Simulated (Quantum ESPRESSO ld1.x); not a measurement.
Results of a calculation; reference values are marked as such.
Q: Species: Fr70+. Configuration: [Ne] 3s2 3p5. Level of theory: non-relativistic Kohn-Sham, LDA (Slater exchange, VWN5 correlation), spin-unpolarised, spherical densities, point nucleus; relativity is left out, which matters for an element this heavy (ld1.x of Quantum ESPRESSO 7.5). Some entries of the table are withheld. Estimate them.

orbital,occ.,eigenvalue (eV),<1/r> (bohr^-1),<r^2> (bohr^2)
1s,2,-95171.681,86.41,(1)
2s,2,-20897.213,20.66,0.006094
2p,6,-20436.690,20.66,0.004472
3s,2,-8564.295,(2),0.03269
3p,5,-8384.102,8.685,0.02936
3d,0,-8103.321,(3),0.02149
4s,0,(4),4.754,0.1087

A: 
(1) 1s <r^2> (bohr^2): 0.0004041
(2) 3s <1/r> (bohr^-1): 8.724
(3) 3d <1/r> (bohr^-1): 8.584
(4) 4s eigenvalue (eV): -4620.177

The run behind this took 0.79 s (wall time) on one thread (processor not recorded).
